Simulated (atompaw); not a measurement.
# Np: one change to a PAW (atompaw) potential, before and after

```
Element                 : neptunium
Generator               : atompaw 4.2.0.5
Type                    : PAW
Functional              : PBE
Relativity              : scalar-relativistic
Frozen core             : [Rn]
Valence charge          : 7
Reference configuration : 5f5 6d0 7s2 7p0
Partial waves           : 7s (bound): rc 3.00 bohr; 7s channel at 2.15 Ry: rc 3.00 bohr; 7p (bound, empty): rc 3.00 bohr; 7p channel at 3.55 Ry: rc 3.00 bohr; 6d (bound, empty): rc 3.00 bohr; 6d channel at 2.55 Ry: rc 3.00 bohr; 5f (bound): rc 3.00 bohr; 5f channel at 1 Ry: rc 1.40 bohr
Local potential         : bessel scheme, radius 2.50 bohr
Core correction         : smooth core density matched at 2.50 bohr
Augmentation charge     : besselshape compensation charge, radius 2.25 bohr; PAW radius 3.00 bohr; waves and projectors: custom rrkj gramschmidtortho
```

All-electron outer shells of the reference configuration (PBE, scalar-relativistic, ld1.x):

```json
{"shell": "6s", "level (eV)": "-47.19", "outermost node (bohr)": "0.76", "outermost maximum (bohr)": "1.32"}
{"shell": "6p", "level (eV)": "-21.87", "outermost node (bohr)": "0.87", "outermost maximum (bohr)": "1.60"}
{"shell": "7s", "level (eV)": "-3.83", "outermost node (bohr)": "1.73", "outermost maximum (bohr)": "3.55"}
{"shell": "6d", "level (eV)": "-1.46", "outermost node (bohr)": "1.05", "outermost maximum (bohr)": "2.50"}
{"shell": "5f", "level (eV)": "-1.40", "outermost node (bohr)": "0.43", "outermost maximum (bohr)": "1.03"}
{"shell": "7p", "level (eV)": "-0.99", "outermost node (bohr)": "2.22", "outermost maximum (bohr)": "5.17"}
```

Change: reference 5f4 6d1 7s1.75 7p0.25.

Cutoffs: the cutoffs (Ry, on a coarse ladder) from which the occupation-weighted sum of valence levels, in a spherical-Bessel basis at the reference potential, stays within 10 and 1 mRy of its value at 400 Ry; they do not see the model core or the augmentation charge, which bear on the density cutoff.

Task: What does the change do?

Result: The potential gets neither clearly harder nor softer (15 Ry and 18 Ry → 15 Ry and 18 Ry); the bound ghosts move from p, s to p; the range in which the d phases agree widens (upper end 3.2 → at the end of the scan).

| quantity | base | changed |
| --- | --- | --- |
| cutoff, loose | 15 Ry | 15 Ry |
| cutoff, tight | 18 Ry | 18 Ry |
| bound ghosts | p, s | p |
| s: phases at 3.02 bohr within 0.05 rad from the reference energy up to (Ry; the scan ends near 5) | 3.9 | n/a |
| p: phases at 3.02 bohr within 0.05 rad from the reference energy up to (Ry; the scan ends near 5) | to the end of the scan | to the end of the scan |
| d: phases at 3.02 bohr within 0.05 rad from the reference energy up to (Ry; the scan ends near 5) | 3.2 | to the end of the scan |
| f: phases at 3.02 bohr within 0.05 rad from the reference energy up to (Ry; the scan ends near 5) | 4.6 | 4.6 |
| lowest overlap eigenvalue by channel | s 0.67, p 0.08, d 0.37, f 0.42 | s 0.68, p 0.06, d 0.85, f 0.60 |

 A true bound ghost makes a file unfit for plane-wave use even where its test errors are small: the radial tests pick states by their node count and pass the ghost by. The cutoffs see the waves, projectors and local potential, not the compensation charge or the core.

Time and hardware: of two timed runs behind this, the shorter took 10 s of wall time and the longer 45 s, on one thread (processor not recorded).
